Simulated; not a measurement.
Hs III, configuration [Rn] 5f14 6d5 7s1 (the NIST ground configuration). All-electron calculation, Dirac Kohn-Sham, PBE, spin-unpolarised, spherical densities, finite nucleus; open shells are shared between the two j in proportion to 2j + 1; Fermi nuclear charge, rms radius 5.97 fm (estimated from 0.836 A^(1/3) + 0.57 fm). Program: a radial shooting solver on a logarithmic mesh with Libxc functionals.

Unscreened Slater integrals over Kohn-Sham orbitals (eV). Large and small components are both included. Empty in this configuration: 7p1/2.

integral,value
"F0(6d5/2,6d5/2)",12.657
"F2(6d5/2,6d5/2)",6.7316
"F4(6d5/2,6d5/2)",4.4919
"F0(6d5/2,7s1/2)",10.805
"G2(6d5/2,7s1/2)",4.1533
"F0(6d5/2,6d3/2)",13.038
"F2(6d5/2,6d3/2)",6.9155
"G2(6d5/2,6d3/2)",6.8848
"G4(6d5/2,6d3/2)",4.5996
"F0(6d5/2,5f7/2)",15.886
"F2(6d5/2,5f7/2)",4.6012
"F4(6d5/2,5f7/2)",2.2719
"G1(6d5/2,5f7/2)",1.6921
"G3(6d5/2,5f7/2)",1.4647
"G5(6d5/2,5f7/2)",1.1637
"F0(6d5/2,7p1/2)",9.6200
"G3(6d5/2,7p1/2)",2.4193
"F0(7s1/2,7s1/2)",9.7938
"F0(7s1/2,6d3/2)",11.003
"G2(7s1/2,6d3/2)",3.7622
"F0(7s1/2,5f7/2)",12.419
"G3(7s1/2,5f7/2)",0.59653
"F0(7s1/2,7p1/2)",8.9534
"G1(7s1/2,7p1/2)",5.9887
"F0(6d3/2,6d3/2)",13.464
"F2(6d3/2,6d3/2)",7.1670
"F0(6d3/2,5f7/2)",16.773
"F2(6d3/2,5f7/2)",5.1869
"G3(6d3/2,5f7/2)",1.7871
"G5(6d3/2,5f7/2)",1.4063
"F0(6d3/2,7p1/2)",9.7506
"G1(6d3/2,7p1/2)",2.9517
"F0(5f7/2,5f7/2)",30.266
"F2(5f7/2,5f7/2)",15.317
"F4(5f7/2,5f7/2)",10.155
"F6(5f7/2,5f7/2)",7.5219
"F0(5f7/2,7p1/2)",10.699
"G4(5f7/2,7p1/2)",0.40735
"F0(7p1/2,7p1/2)",8.3366

Cost: the run behind this needed 0.22 s of wall time on one thread (processor not recorded).
